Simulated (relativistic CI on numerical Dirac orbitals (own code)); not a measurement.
Computed by Dirac-Coulomb-Breit CI, separate exchange-only KLI orbitals for each configuration, a model potential for QED, valence Slater integrals scaled by 0.85, P86 correlation estimate, and configurations built on the next ion tied to the tabulated ionisation energy (semi-empirical) (own radial code, finite nucleus).

Configuration list (outside the closed core [Xe] 4f14 5d10): 6s²6p³, 6s²6p²6d, 6s²6p²7s, 6s²6p²7p, 6s²6p²7d, 6s²6p²8s, 6s²6p²6f, 6s²6p²7f, 6s6p⁴, 6s²6p6d², 6p⁵, 6s²6p²8p, 6s²6p5f², 6s6p³6d, 6s²6p²5f, 6s²6p²8d, 6s²6p²5g, 6s²6p²8f. Levels of other configurations are missing.

Configurations that consist of the next ion and one excited electron were tied to the tabulated ionisation energy; Rydberg ones are usually within 1,000 to 3,000 cm⁻¹ and the lowest ones within about 6,000 (9,000 in d shells), while levels on excited terms of the next ion carry the error of that term, and the other configurations can be misplaced by 10,000 cm⁻¹ or more. Rates follow the energies as ν³ (E1, M1) or ν⁵ (E2), so rates, branching and lifetimes can be off by large factors. The fine structure of a lone outer electron comes out too small, for d and f at times inverted, and misplaced configurations move strength between like terms.

Outline of the computed level scheme of Po II. Lowest level of each configuration: 6s²6p³ ⁴S°3/2 at 0.0000 eV; 6s²6p²7s ⁴P1/2 at 10.8381 eV; 6s6p⁴ ⁴P5/2 at 11.4569 eV; 6s²6p²6d ⁴F3/2 at 11.9851 eV; 6s²6p²7p ⁴D°1/2 at 12.7582 eV; 6s²6p²8s ⁴P1/2 at 15.0095 eV; 6s²6p²7d ⁴F3/2 at 15.3933 eV; 6s²6p²5f ²F°7/2 at 15.5708 eV; 6s²6p²8p ⁴D°1/2 at 15.7706 eV.

Some strong electric-dipole decays among the lowest 45 levels: 6s²6p²6d ²P3/2 → 6s²6p³ ⁴S°3/2 (7.6e+09 s⁻¹); 6s²6p²6d ²D5/2 → 6s²6p³ ⁴S°3/2 (5.3e+09 s⁻¹); 6s²6p²6d ²F7/2 → 6s²6p³ ²D°5/2 (4.7e+09 s⁻¹); 6s²6p²6d ²F5/2 → 6s²6p³ ²D°3/2 (4.0e+09 s⁻¹); 6s²6p²6d ²D5/2 → 6s²6p³ ⁴S°3/2 (2.9e+09 s⁻¹); 6s²6p²6d ⁴F5/2 → 6s²6p³ ⁴S°3/2 (2.7e+09 s⁻¹); 6s²6p²7s ⁴P1/2 → 6s²6p³ ⁴S°3/2 (2.3e+09 s⁻¹); 6s²6p²6d ²D3/2 → 6s²6p³ ²D°3/2 (2.1e+09 s⁻¹).

Rates of lines that live on the mixing of spin multiplicities can be off by large factors.

LS names give the leading component of a level, which can be under half, so a name can repeat, a term be missing and a line seem to break the LS rules.

Timing: the calculation behind this took 5.5 s (wall time) on one thread (processor not recorded).
